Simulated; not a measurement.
Problem. The mean radii <r> (bohr) of the occupied orbitals of an atom or ion are listed with their occupations. All-electron calculation, scalar-relativistic Kohn-Sham, PBEsol, spin-polarised, spherical densities, finite nucleus; Fermi nuclear charge, rms radius of each element as measured or else 0.836 A^(1/3) + 0.57 fm. Program: a radial shooting solver on a logarithmic mesh with Libxc functionals.

orbital  occ.      <r>
1s up       1  0.01344
1s down     1  0.01344
2s up       1  0.05589
2s down     1  0.05588
2p up       3  0.05202
2p down     3  0.05202
3s up       1   0.1364
3s down     1   0.1364
3p up       3   0.1378

Name the element and its charge. Open shells, if any, are filled with parallel spins first.

Solution. Z = 93, neptunium, charge +78: Np78+ in [Ne] 3s2 3p3. The 1s radius gives Z: for a bare nucleus <r> = (2 gamma + 1)/(2Z) with gamma = sqrt(1 - (Z/c)^2), 0.01327 bohr for Z = 93, and screening makes it slightly larger (0.01344 here). The occupations add up to 15, and the charge is Z minus that.

Cost: the calculation behind this took 0.11 s (wall time) on one thread (processor not recorded).
